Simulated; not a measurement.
Harmonic frequencies (cm⁻¹) at PBE0-D4/def2-TZVP from the program: 63, 93, 142, 406, 473, 553, 591, 634, 682, 700, 709, 771, 917, 930, 951, 964, 978, 1148, 2200, 2221, 2227, 2240, 2259, 2286.

**Question.** Which molecule is it?
A. `[SiH3]N1[SiH2]P1`
B. `F[CH]1C=[CH][GeH2]1`
C. `BCN=C=C`
D. `NC1=CN1`

**Answer.** A.

Wall-clock times of runs on species here: PBE0-D4/def2-TZVP vibrational analysis (4 runs), 77 s to 3.3 min each. They ran on 2 to 4 threads of various Arm Neoverse and Intel Xeon processors (where recorded). Some shared hosts; development build.
